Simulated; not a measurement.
The cobalt ion Co2+, 25 electrons, occupied as [Ar] 3d7.

Method: scalar-relativistic Kohn-Sham, AM05, spin-polarised, spherical densities, point nucleus; open shells are filled with parallel spins first; computed with a radial shooting solver on a logarithmic mesh with Libxc functionals.

Energy parts (eV):
| part | energy |
|---|---|
| total | -37825.791 |
| kinetic | 38301.890 |
| electron-nucleus | -90212.556 |
| Hartree | 15629.673 |
| exchange-correlation | -1544.797 |

Orbitals (lengths in bohr, moments of r in powers of bohr; <r^-3> diverges for s and p1/2):
1s up: occ. 1; eigenvalue (eV) -7596.855; <1/r> 27.00; <r> 0.05626; <r^2> 0.004258
1s down: occ. 1; eigenvalue (eV) -7596.849; <1/r> 27.00; <r> 0.05626; <r^2> 0.004257
2s up: occ. 1; eigenvalue (eV) -916.4131; <1/r> 5.802; <r> 0.2560; <r^2> 0.07738
2s down: occ. 1; eigenvalue (eV) -914.7724; <1/r> 5.809; <r> 0.2557; <r^2> 0.07718
2p up: occ. 3; eigenvalue (eV) -788.1182; <1/r> 5.698; <r^-3> 547.6; <r> 0.2253; <r^2> 0.06237
2p down: occ. 3; eigenvalue (eV) -786.8759; <1/r> 5.704; <r^-3> 549.0; <r> 0.2250; <r^2> 0.06217
3s up: occ. 1; eigenvalue (eV) -122.2879; <1/r> 1.832; <r> 0.7749; <r^2> 0.6936
3s down: occ. 1; eigenvalue (eV) -119.0137; <1/r> 1.825; <r> 0.7770; <r^2> 0.6976
3p up: occ. 3; eigenvalue (eV) -85.7857; <1/r> 1.689; <r^-3> 69.44; <r> 0.8159; <r^2> 0.7855
3p down: occ. 3; eigenvalue (eV) -82.5624; <1/r> 1.681; <r^-3> 68.55; <r> 0.8197; <r^2> 0.7935
3d up: occ. 5; eigenvalue (eV) -28.2802; <1/r> 1.324; <r^-3> 6.169; <r> 1.006; <r^2> 1.311
3d down: occ. 2; eigenvalue (eV) -25.2720; <1/r> 1.295; <r^-3> 5.925; <r> 1.041; <r^2> 1.421

The highest occupied level is 3d down at -25.272 eV. For comparison, the ionisation energy in NIST's Atomic Spectra Database is 33.5 eV (semi-empirical). In exact Kohn-Sham theory the highest level is minus the ionisation energy, but local and semilocal functionals leave it too shallow, through self-interaction and a potential that decays too fast; potentials with the right tail come closer. Summed over all electrons, <r^2> = 16.06 bohr^2, which gives a Langevin (diamagnetic) susceptibility term of -12.7 x 10^-6 cm^3/mol. The density falls to 0.001 e/bohr^3 at r = 3.00 bohr. Spin moment in Bohr magnetons: 3.

Time and hardware: the calculation behind this needed 0.18 s (wall time) on one thread (processor not recorded).
